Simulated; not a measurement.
Born–Oppenheimer molecular dynamics of ClH7O2Si2 (12 atoms, charge 0, multiplicity 1). It starts at the highest image of a converged band, a first-order saddle point between two minima.

Theory: RKS revPBE-D4/def2-SVP.

```json
{
  "ensemble": "NVE (velocity Verlet)",
  "time step": "0.5 fs",
  "steps asked": "200",
  "starting velocities drawn for": "300 K",
  "seed": "8603"
}
```

Frames 2.5 fs apart, positions in Å, forces in eV/Å.

Velocities at 20.0 fs (Å/ps):

```
Si 1.22 -3.47 3.29
O 3.84 2.04 -4.84
O 2.45 3.18 3.10
Si -1.62 -0.20 -0.86
H -0.06 20.56 -4.51
H 1.05 -2.25 3.61
H -27.27 -9.47 3.62
Cl -2.09 0.32 -0.08
H 8.08 -3.61 -7.77
H 4.08 2.37 -12.78
H -2.28 15.78 -12.51
H 1.16 -15.49 -6.93
```

```xyz
12
Properties=species:S:1:pos:R:3:forces:R:3 time_fs=20.0 energy_less_start_eV=0.162 T=176
Si -0.140 -0.601 0.999 -0.96 -0.17 -0.38
O 1.168 -1.141 -0.231 0.37 -0.27 0.13
O -0.895 0.315 -0.239 -0.19 -0.12 0.00
Si -0.752 1.669 -1.178 -0.29 1.09 0.15
H 0.174 0.486 1.927 0.25 0.28 0.42
H -1.186 -1.653 1.068 -0.10 0.00 0.20
H 1.570 -1.824 0.480 -0.03 -0.16 -0.50
Cl 1.216 -2.101 2.290 0.24 0.11 -0.22
H 0.777 -1.508 -1.066 0.29 0.04 0.54
H -0.115 2.862 -0.392 -0.41 -0.57 -0.36
H 0.143 1.386 -2.330 0.27 -0.08 -0.34
H -2.125 2.074 -1.766 0.56 -0.16 0.37
12
Properties=species:S:1:pos:R:3:forces:R:3 time_fs=22.5 energy_less_start_eV=0.144 T=189
Si -0.138 -0.610 1.007 -0.80 0.72 -0.13
O 1.178 -1.136 -0.242 0.41 -0.42 0.59
O -0.889 0.322 -0.231 -0.16 -0.27 0.04
Si -0.757 1.670 -1.181 0.17 0.69 -0.28
H 0.180 0.540 1.924 0.11 -0.35 0.05
H -1.186 -1.659 1.083 -0.11 0.02 0.16
H 1.504 -1.851 0.473 0.27 -0.08 -0.53
Cl 1.211 -2.100 2.289 0.18 0.12 -0.23
H 0.805 -1.515 -1.069 0.02 0.00 0.19
H -0.117 2.852 -0.433 -0.33 -0.31 -0.13
H 0.144 1.423 -2.369 0.05 -0.12 0.01
H -2.108 2.032 -1.772 0.18 0.00 0.27
12
Properties=species:S:1:pos:R:3:forces:R:3 time_fs=25.0 energy_less_start_eV=0.196 T=149
Si -0.137 -0.617 1.014 -0.69 1.26 0.10
O 1.190 -1.133 -0.252 0.52 -0.45 1.10
O -0.884 0.329 -0.223 -0.09 -0.39 0.07
Si -0.760 1.672 -1.183 0.67 -0.13 -0.72
H 0.193 0.574 1.926 0.01 -0.74 -0.17
H -1.193 -1.663 1.107 -0.07 0.09 0.08
H 1.454 -1.884 0.436 0.53 0.03 -0.39
Cl 1.207 -2.099 2.289 0.11 0.12 -0.23
H 0.833 -1.523 -1.064 -0.34 -0.11 -0.49
H -0.137 2.826 -0.482 -0.03 0.31 0.29
H 0.147 1.452 -2.407 -0.16 -0.15 0.35
H -2.082 1.990 -1.764 -0.46 0.19 0.01
12
Properties=species:S:1:pos:R:3:forces:R:3 time_fs=27.5 energy_less_start_eV=0.228 T=124
Si -0.138 -0.621 1.022 -0.61 1.18 0.12
O 1.203 -1.132 -0.258 0.10 -0.89 0.25
O -0.879 0.334 -0.215 0.00 -0.43 0.02
Si -0.763 1.674 -1.187 0.69 -0.68 -0.87
H 0.207 0.567 1.918 0.01 -0.65 -0.09
H -1.204 -1.661 1.136 -0.04 0.16 0.01
H 1.435 -1.915 0.376 0.67 0.05 -0.10
Cl 1.202 -2.097 2.287 0.06 0.10 -0.23
H 0.845 -1.534 -1.081 -0.14 0.33 0.00
H -0.160 2.817 -0.513 0.19 0.74 0.57
H 0.142 1.472 -2.426 -0.21 -0.19 0.43
H -2.081 1.959 -1.754 -0.72 0.26 -0.11
12
Properties=species:S:1:pos:R:3:forces:R:3 time_fs=30.0 energy_less_start_eV=0.163 T=174
Si -0.141 -0.623 1.030 -0.53 0.59 -0.11
O 1.217 -1.134 -0.262 -0.23 -1.06 -0.39
O -0.875 0.338 -0.207 0.08 -0.36 -0.11
Si -0.764 1.674 -1.193 0.17 -0.32 -0.50
H 0.223 0.523 1.907 0.11 -0.11 0.26
H -1.218 -1.651 1.165 -0.03 0.18 -0.06
H 1.455 -1.943 0.310 0.63 0.08 0.16
Cl 1.198 -2.096 2.286 0.04 0.07 -0.22
H 0.847 -1.526 -1.099 0.02 0.60 0.34
H -0.172 2.849 -0.513 0.03 0.38 0.35
H 0.126 1.480 -2.420 -0.05 -0.24 0.23
H -2.120 1.942 -1.749 -0.25 0.18 0.04
12
Properties=species:S:1:pos:R:3:forces:R:3 time_fs=32.5 energy_less_start_eV=0.125 T=204
Si -0.144 -0.624 1.038 -0.36 -0.01 -0.35
O 1.231 -1.140 -0.268 -0.05 -0.73 0.16
O -0.869 0.340 -0.199 0.17 -0.24 -0.24
Si -0.765 1.674 -1.200 -0.49 0.37 0.22
H 0.245 0.472 1.911 0.21 0.44 0.57
H -1.234 -1.631 1.191 -0.08 0.12 -0.09
H 1.512 -1.965 0.253 0.38 0.26 0.19
Cl 1.193 -2.094 2.284 0.05 0.01 -0.23
H 0.849 -1.485 -1.102 -0.19 0.29 -0.24
H -0.184 2.902 -0.493 -0.25 -0.29 -0.07
H 0.106 1.474 -2.401 0.21 -0.27 -0.14
H -2.173 1.937 -1.742 0.39 0.06 0.22
12
Properties=species:S:1:pos:R:3:forces:R:3 time_fs=35.0 energy_less_start_eV=0.115 T=212
Si -0.149 -0.625 1.045 0.02 0.00 -0.14
O 1.244 -1.149 -0.274 -0.03 -0.37 0.42
O -0.864 0.341 -0.192 0.26 -0.13 -0.34
Si -0.767 1.675 -1.207 -0.81 0.65 0.77
H 0.278 0.445 1.946 0.09 0.42 0.37
H -1.254 -1.603 1.212 -0.14 0.04 -0.09
H 1.591 -1.972 0.206 0.02 0.34 0.05
Cl 1.189 -2.093 2.281 0.07 -0.06 -0.24
H 0.841 -1.426 -1.116 -0.14 0.02 -0.36
H -0.210 2.939 -0.476 -0.32 -0.66 -0.33
H 0.099 1.452 -2.389 0.33 -0.24 -0.33
H -2.204 1.934 -1.722 0.65 0.00 0.22
12
Properties=species:S:1:pos:R:3:forces:R:3 time_fs=37.5 energy_less_start_eV=0.094 T=228
Si -0.153 -0.625 1.052 0.47 0.36 0.41
O 1.256 -1.159 -0.278 -0.58 0.11 -0.29
O -0.857 0.342 -0.187 0.33 -0.06 -0.39
Si -0.770 1.676 -1.212 -0.52 0.31 0.80
H 0.316 0.441 2.002 -0.21 0.00 -0.18
H -1.283 -1.573 1.227 -0.13 0.00 -0.08
H 1.673 -1.961 0.163 -0.19 0.09 -0.02
Cl 1.185 -2.091 2.279 0.06 -0.11 -0.24
H 0.827 -1.366 -1.147 0.38 -0.06 0.40
H -0.254 2.940 -0.478 -0.16 -0.53 -0.31
H 0.110 1.417 -2.395 0.15 -0.11 -0.13
H -2.198 1.933 -1.690 0.41 0.00 0.03
12
Properties=species:S:1:pos:R:3:forces:R:3 time_fs=40.0 energy_less_start_eV=0.144 T=189
Si -0.156 -0.625 1.060 0.67 0.49 0.78
O 1.267 -1.169 -0.282 -0.78 0.75 -0.21
O -0.849 0.343 -0.182 0.39 -0.02 -0.40
Si -0.774 1.679 -1.215 0.11 -0.58 0.49
H 0.341 0.438 2.049 -0.42 -0.24 -0.55
H -1.319 -1.543 1.238 -0.01 0.02 -0.06
H 1.744 -1.944 0.118 -0.25 -0.20 -0.03
Cl 1.181 -2.090 2.276 0.02 -0.14 -0.24
H 0.833 -1.309 -1.159 0.47 -0.28 0.29
H -0.307 2.910 -0.496 0.19 0.06 0.00
H 0.130 1.376 -2.408 -0.16 0.08 0.22
H -2.170 1.931 -1.657 -0.23 0.06 -0.28
12
Properties=species:S:1:pos:R:3:forces:R:3 time_fs=42.5 energy_less_start_eV=0.226 T=126
Si -0.158 -0.624 1.069 0.56 0.28 0.73
O 1.275 -1.176 -0.288 -0.40 0.95 0.69
O -0.839 0.343 -0.180 0.42 0.01 -0.39
Si -0.779 1.680 -1.218 0.43 -1.42 0.21
H 0.343 0.422 2.063 -0.40 -0.12 -0.52
H -1.354 -1.512 1.246 0.14 0.04 -0.04
H 1.799 -1.938 0.071 -0.35 -0.15 -0.07
Cl 1.177 -2.089 2.272 -0.03 -0.14 -0.23
H 0.865 -1.269 -1.159 0.10 -0.44 -0.60
H -0.348 2.885 -0.515 0.51 0.69 0.33
H 0.140 1.339 -2.409 -0.31 0.22 0.36
H -2.155 1.933 -1.640 -0.66 0.08 -0.47
12
Properties=species:S:1:pos:R:3:forces:R:3 time_fs=45.0 energy_less_start_eV=0.199 T=146
Si -0.159 -0.622 1.080 0.28 -0.19 0.29
O 1.282 -1.179 -0.291 -0.47 0.76 0.26
O -0.828 0.344 -0.179 0.39 0.06 -0.39
Si -0.782 1.678 -1.219 0.08 -1.27 0.36
H 0.321 0.401 2.049 -0.17 0.31 -0.11
H -1.382 -1.479 1.251 0.22 0.00 0.00
H 1.834 -1.940 0.021 -0.38 -0.05 0.00
Cl 1.173 -2.088 2.268 -0.09 -0.12 -0.22
H 0.905 -1.254 -1.188 0.20 -0.29 -0.24
H -0.360 2.896 -0.516 0.47 0.55 0.23
H 0.133 1.315 -2.390 -0.21 0.25 0.18
H -2.176 1.940 -1.650 -0.31 -0.01 -0.36
12
Properties=species:S:1:pos:R:3:forces:R:3 time_fs=47.5 energy_less_start_eV=0.184 T=158
Si -0.159 -0.621 1.091 0.06 -0.53 -0.21
O 1.286 -1.180 -0.294 -0.65 0.54 -0.77
O -0.816 0.344 -0.179 0.34 0.07 -0.36
Si -0.786 1.674 -1.220 -0.50 -0.39 0.85
H 0.289 0.399 2.029 0.08 0.70 0.33
H -1.397 -1.447 1.256 0.17 -0.12 0.04
H 1.847 -1.946 -0.028 -0.26 -0.08 0.21
Cl 1.168 -2.087 2.264 -0.15 -0.06 -0.21
H 0.957 -1.255 -1.228 0.31 -0.03 0.58
H -0.346 2.938 -0.505 0.17 -0.15 -0.17
H 0.115 1.306 -2.361 0.08 0.18 -0.21
H -2.213 1.945 -1.680 0.35 -0.13 -0.08
```

Of the whole run (100 fs, mean temperature of the second half 141 K): The conserved energy stayed within 0.087 meV per atom of its start (net change 0.052 meV per atom), so the integration is sound. The temperature averaged 0.47 of the 300 K drawn at the start: a run that starts near a minimum puts about half its kinetic energy into the potential. A run of 0.1 ps of so small a system gives no equilibrium averages. The orbitals stay closed-shell, which can raise the energy where a bond breaks towards radicals; this wasn't checked here.

Time of the run: 2.7 min on 2 threads of AMD EPYC 9R45 96-Core Processor (Zen 5), on a shared host, peak memory 0.17 GiB.
